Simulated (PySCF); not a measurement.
C$_{4}$H$_{12}$O$_{4}$Ta, doublet, geometry from GFN2-xTB (such geometries of metal compounds can be far from the true shape) (the multiplicity is a formal guess) (core potentials on Ta). Base run: DF-SCAN/def2-SV(P) (PySCF).

The PySCF input:
```python
from pyscf import gto, scf, dft

mol = gto.Mole()
mol.atom = '''
    Ta   -0.000000   -0.000000   -0.000000
    O    -0.678057    1.073333    1.342575
    C    -1.155592    1.095400    2.642563
    H    -0.561047    1.788537    3.251052
    H    -2.200685    1.429698    2.658071
    H    -1.093071    0.089084    3.079428
    O     0.594548   -1.087568   -1.370409
    C     1.001074   -1.121740   -2.694065
    H     1.002740   -0.104482   -3.109536
    H     2.012478   -1.541122   -2.767282
    H     0.321940   -1.749954   -3.284267
    O    -0.078953   -1.461891    1.127366
    C     0.157196   -2.822371    1.236101
    H     0.508965   -3.217460    0.272984
    H     0.917435   -3.016161    2.003367
    H    -0.764999   -3.343526    1.522690
    O     0.162462    1.476127   -1.099532
    C    -0.002678    2.848711   -1.184600
    H    -0.418634    3.232858   -0.242876
    H     0.961310    3.336417   -1.377171
    H    -0.686432    3.096112   -2.006460
'''
mol.basis = 'def2-sv(p)'
mol.ecp = {'Ta': 'def2-sv(p)'}
mol.charge = 0
mol.spin = 1
mol.verbose = 4
mol.build()

mf = dft.UKS(mol)
mf.xc = 'scan'
mf = mf.density_fit(auxbasis='def2-universal-jkfit')
mf.kernel()
```

Each row names what was changed in the base input (with any setting that the change needs).

```csv
change,ΔE vs base (µEh),grid points,electrons on the grid,outcome
base,0.0,254504,81.00000,converged
"grids.atom_grid = (75, 302)",-109,304512,80.99993,converged
"grids.atom_grid = (30, 110)",-6705,51672,80.99928,converged
grids.level = 1,8134,79984,80.99986,converged
grids.level = 4,-32.6,450616,81.00000,converged
"grids.atom_grid = (150, 974)",-,-,-,cut at the time limit
grids.radi_method = mura_knowles,-750,241296,81.00000,converged
grids.radi_method = gauss_chebyshev,-223,247808,81.00000,converged
grids.radi_method = delley,-2160,270584,81.00000,converged
```

Open shells are given as the SCF converged; they aren't shown to be the lowest states, and a large step between rows can be another state.
